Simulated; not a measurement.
Reactions of C$_{7}$H$_{15}$Br (`CCCCCCCBr`).

Gas-phase electronic energies from the program, PBE0-D4/def2-TZVP geometries. CBS: MP2 limit from def2 TZ/QZ plus the TZ coupled-cluster correction, frozen cores. This one scheme is used for every species. For Br outer-core shells are correlated without core-valence functions, which leaves a few kJ/mol of doubt a bond. Scalar relativity is left out up to krypton. One conformer a species, not always the lowest.

Task: Order these by ΔE at CCSD(T)/CBS, lowest first. (An estimate is asked.)
A. `CCCCCCCBr` + HBr → `BrCCBr` + `CCCCC`
B. `CCCCCCCBr` + HBr → `CCCCBr` + `CCCBr`
C. `CCCCCCCBr` + `BO` → `OBCBr` + `CCCCCC`
D. `CCCCCCCBr` + `C=O` → `O=CCCBr` + `CCCCC`

Result: C (-8.9 kcal/mol), D (-5.5 kcal/mol), B (+1.3 kcal/mol), A (+3.5 kcal/mol).

Largest T1 diagnostic: 0.015, for `C=O`.

Wall-clock times of runs on species here: PBE0-D4/def2-TZVP relaxation (11 runs), 2.5 s to 4.2 min each. They ran on 2 to 4 threads of various AMD EPYC and Arm Neoverse processors (where recorded), plus one NVIDIA H100 GPU for 5 of the runs. Some shared hosts and GPUs; development build.
